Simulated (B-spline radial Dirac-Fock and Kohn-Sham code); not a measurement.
Z = 114 (flerovium), transition energy 745 keV. Model: a Dirac-Hartree-Slater potential of the neutral atom with a Latter tail (no hole, which puts coefficients of high multipoles low close above an edge), finite nucleus with surface currents. Program: a radial atomic solver. Subshells that would emit electrons below 1 keV are left out.

Q: A pure transition shows α(K) = 0.765, L1/L2 = 3.87 and L1/L3 = 51.0. What is its multipolarity?
A. M4
B. E1
C. E3
D. E2
E. M1
F. E4
G. M2
H. M3

A: G. For comparison, α(K), L1/L2, L1/L3 are E1 0.0106, 2.96, 13.7; E2 0.0407, 0.732, 8.58; E3 0.0890, 0.490, 9.02; E4 0.160, 0.393, 7.81; M1 0.461, 4.07, 683; M3 1.04, 3.06, 10.1; M4 1.43, 2.52, 4.10.

Values without a named source are computed, but for edge energies of neutral atoms, which are taken from tables.
